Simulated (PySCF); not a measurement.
Someone meant to run PySCF with CASSCF(2,4)/6-31G on CH6FNOSi, singlet, geometry from GFN2-xTB.

Input for PySCF:
```python
from pyscf import gto, scf, mcscf
import numpy

mol = gto.M(
    atom='''
Si    0.33031882   -0.41902023    0.24178974
N     1.81344839    0.30244355    0.66702159
F     0.35339631   -1.12874301   -1.21510145
O    -0.68491717    0.83286802    0.19882662
C    -2.05388382    0.84196333   -0.08116481
H    -0.03927103   -1.50564534    1.12821065
H     2.67686078   -0.16817286    0.46766803
H     1.91752429    1.30162364    0.64123127
H    -2.37365076    1.88264593   -0.14635484
H    -2.61262566    0.34359608    0.71450423
H    -2.26536618    0.33909380   -1.02717791
''',
    basis='6-31g',
    verbose=4,
)

mf = scf.RHF(mol)
mf.kernel()
mc = mcscf.CASSCF(mf, 62, 2)
mc.fix_spin_(ss=0.0)
mc.kernel()
occ = numpy.linalg.eigvalsh(mc.fcisolver.make_rdm1(mc.ci, mc.ncas, mc.nelecas))[::-1]
ss = mc.fcisolver.spin_square(mc.ci, mc.ncas, mc.nelecas)[0]
print('natural occupations', occ.round(4), ' <S^2>', round(ss, 4))
```

The log (banner, timings and long lists left out):

```
method = RHF
initial guess = minao
damping factor = 0
level_shift factor = 0
DIIS = <class 'pyscf.scf.diis.CDIIS'>
diis_start_cycle = 1
diis_space = 8
diis_damp = 0
SCF conv_tol = 1e-09
SCF conv_tol_grad = None
SCF max_cycles = 50
direct_scf = True
direct_scf_tol = 1e-13
Set gradient conv threshold to 3.16228e-05
Initial guess from minao.
init E= -559.621764591613
  HOMO = -0.312873568391113  LUMO = 0.10583942183739  gap/eV = 11.39376
cycle= 1 E= -558.901532877114  delta_E= 0.72  |g|= 0.632  |ddm|= 2.85
  HOMO = -0.404271088131565  LUMO = 0.168884315131899  gap/eV = 15.59635
cycle= 2 E= -558.969266940225  delta_E= -0.0677  |g|= 0.364  |ddm|= 0.786
  HOMO = -0.423835498367676  LUMO = 0.169747833694762  gap/eV = 16.15223
cycle= 3 E= -558.991787915154  delta_E= -0.0225  |g|= 0.0397  |ddm|= 0.249
  HOMO = -0.422028263327729  LUMO = 0.175268196366862  gap/eV = 16.25326
cycle= 4 E= -558.992366908617  delta_E= -0.000579  |g|= 0.00986  |ddm|= 0.0691
  HOMO = -0.420150507807564  LUMO = 0.175152051776281  gap/eV = 16.19901
cycle= 5 E= -558.992400697776  delta_E= -3.38e-05  |g|= 0.00319  |ddm|= 0.0145
  HOMO = -0.421016712435722  LUMO = 0.174932287499673  gap/eV = 16.21660
cycle= 6 E= -558.992405559276  delta_E= -4.86e-06  |g|= 0.000998  |ddm|= 0.00637
  HOMO = -0.420950737259741  LUMO = 0.17497878069187  gap/eV = 16.21607
cycle= 7 E= -558.992406110679  delta_E= -5.51e-07  |g|= 0.000312  |ddm|= 0.00224
  HOMO = -0.420956536974042  LUMO = 0.174990335645019  gap/eV = 16.21654
cycle= 8 E= -558.992406167029  delta_E= -5.63e-08  |g|= 6.99e-05  |ddm|= 0.000795
  HOMO = -0.420976364563335  LUMO = 0.174984438698826  gap/eV = 16.21692
cycle= 9 E= -558.992406169634  delta_E= -2.61e-09  |g|= 2.87e-05  |ddm|= 0.000167
  HOMO = -0.420970992946769  LUMO = 0.174984128488167  gap/eV = 16.21676
cycle= 10 E= -558.992406169886  delta_E= -2.52e-10  |g|= 5.06e-06  |ddm|= 4.23e-05
  HOMO = -0.420971869503321  LUMO = 0.174984182901697  gap/eV = 16.21679
Extra cycle  E= -558.992406169907  delta_E= -2.09e-11  |g|= 2.3e-06  |ddm|= 9.28e-06
converged SCF energy = -558.992406169907
Traceback (most recent call last):
  File "input.py", line 26, in <module>
  File "site-packages/pyscf/mcscf/mc1step.py", line 870, in kernel
  File "site-packages/pyscf/mcscf/casci.py", line 878, in check_sanity
AssertionError
```

### Question
Find the mistake and give the fix.

### Answer
The active space reaches past the basis. The run stops with an error: `AssertionError`. Mend: 4 orbitals.
```diff
 mf.kernel()
-mc = mcscf.CASSCF(mf, 62, 2)
+mc = mcscf.CASSCF(mf, 4, 2)
 mc.fix_spin_(ss=0.0)
```
The mended run converges to -559.00655 Eh.
